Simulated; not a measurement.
A set of 12 reactions (substitution), with CCSD(T)/CBS values in kJ/mol:

```tsv
reaction	ΔE
`FCC=C=S` + `O=CCO` → `O=CCOCF` + `C=C=S`	21.7
`C[O][SnH]([CH3])[OH]` + `[NH2][Hf]([OH])([OH])[OH]` → `C[O][Hf]([NH2])([OH])[OH]` + `[CH3][SnH]([OH])[OH]`	-13.0
`CC=C(C)C` + NH₃ → `CC(C)=CN` + CH₄	12.8
`C[CH2][SnH2][F]` + `[SH][GaH2]` → `C[S][GaH2]` + `[CH3][SnH2][F]`	6.5
`FC(F)([SiH3])Cl` + H–F → `FC(F)(F)Cl` + SiH₄	22.7
`F/C=[CH]/[AlH2]` + `[AlH2][SH]` → `F/C=C/[S][AlH2]` + `[AlH3]`	88.4
`C#C[SiH2]B(C)F` + `BS` → `BSC#C` + `CB(F)[SiH3]`	119.8
`BCCBC` + HI → `BCCI` + `BC`	35.8
`C=CCF` + `N[SiH3]` → `C=CN[SiH3]` + `CF`	17.0
`C/[C]([AlH2])=C\F` + `[NH2][InH][OH]` → `C[NH][InH][OH]` + `F/C=[CH]/[AlH2]`	44.6
`[SiH3]/C=C/Br` + `O[SiH3]` → `[SiH3]O/C=C\Br` + SiH₄	75.9
`CC#COC` + CH₃NH₂ → `CC#CNC` + CH₃OH	-37.2
```

Isolated molecules relaxed with PBE0-D4/def2-TZVP; ΔE leaves out vibrations. CCSD(T)/CBS adds triple-zeta CCSD(T) − MP2 to the extrapolated MP2 energy (def2 sets, frozen cores). Small cases extrapolate CCSD(T) itself. Double bonds are as drawn, so ΔE can hold a change between cis and trans. DFT in def2-TZVPP. def2 core potentials past Kr. For Br, Ga, Hf, I, In, Sn outer-core shells are correlated without core-valence functions, which leaves a few kJ/mol of doubt a bond. Scalar relativity is left out up to krypton. Each species was taken in one conformer, which may not be the lowest.

(1) Give the mean, mean absolute and largest difference (level minus CCSD(T)/CBS, kJ/mol) for: PBE-D4, r2SCAN-D4, PBE0-D4, ωB97M-V, B2PLYP, PBE, r2SCAN, PBE0, MP2/def2-TZVPP, SCS-MP2/def2-TZVPP, CCSD/def2-TZVPP, HF/def2-QZVPP, MP2/def2-QZVPP, HF/CBS(def2). (Estimate.)

The largest T1 diagnostic in the set is 0.017, for `C=C=S` (customary mark 0.02).

CCSD(T)/CBS is a level of theory with its own doubt, and the functionals carry their triple-zeta basis error, so these figures describe this set and don't rank the functionals.

Results:

(1) The calculation gave: 
| level | mean | mean absolute | largest |
| --- | --- | --- | --- |
| PBE-D4 | -6.4 | 8.5 | -33.4 |
| r2SCAN-D4 | -5.2 | 7.1 | -21.0 |
| PBE0-D4 | -5.1 | 7.0 | -23.4 |
| ωB97M-V | -2.5 | 4.3 | -15.6 |
| B2PLYP | -2.5 | 4.1 | -13.6 |
| PBE | -6.4 | 8.4 | -32.9 |
| r2SCAN | -5.2 | 7.0 | -21.4 |
| PBE0 | -5.1 | 6.8 | -23.4 |
| MP2/def2-TZVPP | -2.2 | 3.6 | -17.8 |
| SCS-MP2/def2-TZVPP | -2.1 | 2.7 | -10.2 |
| CCSD/def2-TZVPP | 0.0 | 4.9 | -14.8 |
| HF/def2-QZVPP | 0.4 | 14.1 | 59.7 |
| MP2/def2-QZVPP | -1.5 | 3.9 | -18.0 |
| HF/CBS(def2) | 0.4 | 14.1 | 59.6 |

Wall times of runs on species here (2 to 15 atoms): PBE-D4/def2-TZVPP single point (46 runs), 0.2 to 39 s each on 2 to 4 threads, plus one NVIDIA H100 GPU for 2 of the runs; B97M-V/def2-TZVPP single point (33 runs), 0.45 to 14 s each on 2 to 4 threads, plus one NVIDIA H100 GPU for one of the runs; MP2/def2-QZVPP single point (29 runs), 3.8 to 56 s each on 2 to 4 threads, plus one NVIDIA H100 GPU for 2 of the runs; PBE0-D4/def2-TZVP vibrational analysis (32 runs), 1.2 s to 3.7 min each on 2 to 4 threads, plus one NVIDIA H100 GPU for 2 of the runs. They ran on various AMD EPYC, Arm Neoverse and Intel Xeon processors (where recorded). Some hosts and some GPUs were shared, and the program was a development build.
